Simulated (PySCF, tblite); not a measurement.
Isomers of C4H5ClN2Si, one GFN2-xTB conformer each. Single-point energies are computed at PBE0/pcSseg-1 (PySCF, gas phase, no added dispersion term), electronic only.

| SMILES | GFN2-xTB relative energy (kcal/mol) |
| --- | --- |
| [SiH3]c1cnc(Cl)cn1 | 0.0 |
| N#C[SiH](C#N)CCCl | 60.1 |
| N#CC[SiH](Cl)CC#N | 13.1 |
| [H]/N=C\C(=C\C#N)[SiH2]Cl | 25.7 |

Conformers: `[N:1]#[C:2][SiH:3]([C:4]#[N:5])[CH2:6][CH2:7][Cl:8]` with C2–Si3–C6–C7 47°, Si3–C6–C7–Cl8 50°; `[N:1]#[C:2][CH2:3][SiH:4]([Cl:5])[CH2:6][C:7]#[N:8]` with C2–C3–Si4–Cl5 65°, C3–Si4–C6–C7 -60°; `[H]/[N:6]=[CH:5]\[C:4](=[CH:3]\[C:2]#[N:1])[SiH2:7][Cl:8]` with C3–C4–C5–N6 -39°, C3–C4–Si7–Cl8 -86°.

**Question.** What does PBE0/pcSseg-1 give for the same structures?

**Answer.** 
```json
{"SMILES": "N#CC[SiH](Cl)CC#N", "PBE0/pcSseg-1 E (Eh)": "-1014.01813", "PBE0/pcSseg-1 (kcal/mol)": "0.0", "GFN2-xTB (kcal/mol)": "13.1", "point group": "C1"}
{"SMILES": "N#C[SiH](C#N)CCCl", "PBE0/pcSseg-1 E (Eh)": "-1013.97154", "PBE0/pcSseg-1 (kcal/mol)": "29.2", "GFN2-xTB (kcal/mol)": "60.1", "point group": "C1"}
{"SMILES": "[H]/N=C\\C(=C\\C#N)[SiH2]Cl", "PBE0/pcSseg-1 E (Eh)": "-1013.96587", "PBE0/pcSseg-1 (kcal/mol)": "32.8", "GFN2-xTB (kcal/mol)": "25.7", "point group": "C1"}
{"SMILES": "[SiH3]c1cnc(Cl)cn1", "PBE0/pcSseg-1 E (Eh)": "-1013.96131", "PBE0/pcSseg-1 (kcal/mol)": "35.7", "GFN2-xTB (kcal/mol)": "0.0", "point group": "near Cs"}
```

GFN2-xTB puts [SiH3]c1cnc(Cl)cn1 lowest instead; measured from each level's own lowest isomer, the values differ by up to 35.7 kcal/mol ([SiH3]c1cnc(Cl)cn1: 0.0 against 35.7). As drawn, the lowest has a C≡N group, which the highest lacks; the highest has an aromatic ring, which the lowest lacks.

**Question.** Which frontier levels, dipoles and rotational constants go with these structures?

**Answer.** 
| SMILES | HOMO (eV, PBE0/pcSseg-1) | LUMO (eV) | dipole (D) | A, B, C (MHz) |
| --- | --- | --- | --- | --- |
| N#CC[SiH](Cl)CC#N | -9.17 | -0.33 | 4.22 | 1652, 1093, 780.1 |
| N#C[SiH](C#N)CCCl | -9.22 | -1.36 | 4.43 | 2189, 862.4, 704.6 |
| [H]/N=C\C(=C\C#N)[SiH2]Cl | -8.13 | -2.94 | 1.94 | 1484, 1151, 728.4 |
| [SiH3]c1cnc(Cl)cn1 | -7.54 | -1.83 | 1.49 | 5777, 693.1, 623.2 |

**Question.** What happens when harmonic zero-point energies from GFN2-xTB frequencies are added?

**Answer.** 
```tsv
SMILES	ZPE (kcal/mol)	electronic (kcal/mol)	with ZPE (kcal/mol)
N#CC[SiH](Cl)CC#N	50.8	0.0	0.0
N#C[SiH](C#N)CCCl	50.8	29.2	29.3
[H]/N=C\C(=C\C#N)[SiH2]Cl	49.5	32.8	31.5
[SiH3]c1cnc(Cl)cn1	48.8	35.7	33.7
```

The zero-point energies span 2.0 kcal/mol. The order is unchanged.

Wall-clock times with 13 atoms in the input: PBE0/pcSseg-1 NMR shielding in PySCF (4 runs), 29 to 64 s each. They ran on one thread of various Arm Neoverse and Intel Xeon processors. Each time covers all that its run computed. The hosts were shared with other jobs.
